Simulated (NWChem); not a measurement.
Species: C2H3FN2Si; SMILES N#C/C=N/[SiH2]F

```xyz
9

N     -0.0582    -3.5172     0.0000
C     -0.1727    -2.3607     0.0000
C     -0.3671    -0.9218     0.0000
N      0.6224    -0.1258     0.0000
Si     0.5291     1.6155     0.0000
F     -1.0092     2.1129     0.0000
H     -1.4218    -0.6134     0.0000
H      1.1941     2.0878    -1.2326
H      1.1941     2.0878     1.2326
```
Atoms are numbered in this order, from 1.

Results from NWChem. Structure relaxed at the B3LYP/6-31G* (spherical d) level.

Task: What does the run give for PBE/def2-TZVP? Quantities: highest occupied level (eV); orbital gap (eV); dipole (D).

Result: The highest occupied level (eV) is -7.10 and the orbital gap (eV) is 3.31. The dipole (D) is 2.85.
